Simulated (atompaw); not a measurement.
PBEsol PAW (atompaw) dataset for praseodymium (Pr), scalar-relativistic all-electron reference.

* Element: Pr
* Generator: atompaw 4.2.0.5
* Type: PAW
* Functional: PBEsol
* Relativity: scalar-relativistic
* Frozen core: [Kr] 4d10
* Valence charge: 13
* Reference configuration: 4f2.5 5s2 5p6 5d0.5 6s2 6p0
* Partial waves: 5s (bound): rc 2.15 bohr; 6s (bound): rc 3.00 bohr; 5p (bound): rc 1.95 bohr; 6p (bound, empty): rc 3.00 bohr; 5d (bound): rc 3.00 bohr; 5d channel at 0.35 Ry: rc 3.00 bohr; 4f (bound): rc 1.85 bohr; 4f channel at 0.55 Ry: rc 1.85 bohr
* Local potential: bessel scheme, radius 2.90 bohr
* Core correction: smooth core density matched at 2.25 bohr
* Augmentation charge: besselshape compensation charge, radius 2.60 bohr; PAW radius 3.00 bohr; waves and projectors: custom polynom gramschmidtortho

All-electron outer shells of the reference configuration (PBEsol, scalar-relativistic, ld1.x):

```tsv
shell	level (eV)	outermost node (bohr)	outermost maximum (bohr)
4p	-218.08	0.32	0.60
4d	-113.37	0.30	0.64
5s	-40.56	0.74	1.35
5p	-22.69	0.79	1.53
6s	-3.67	1.79	3.75
4f	-3.58	–	0.69
5d	-2.51	0.90	2.19
6p	-1.29	2.14	4.94
```

(1) Estimate the cutoffs (Ry, on a coarse ladder) from which the occupation-weighted sum of valence levels, in a spherical-Bessel basis at the reference potential, stays within 10 and 1 mRy of its value at 400 Ry.

(2) Does the potential have ghost states?

(3) Is the overlap operator S = 1 + Σ q|β⟩⟨β| positive definite (Bessel basis up to 400 Ry)?

(4) Which valence shell sets the plane-wave cutoff?

## Answers

(1) 35 Ry and 60 Ry.

(2) No extra level below or beside the all-electron valence levels (s, p, d, f tested).

(3) Yes: its lowest eigenvalue is 0.57 (s channel).

(4) 4f: its level needs 55 Ry to come within 1 mRy, against 15 Ry for 5p.

Cost: the atompaw run behind this took 26 s of wall time on one thread (processor not recorded).
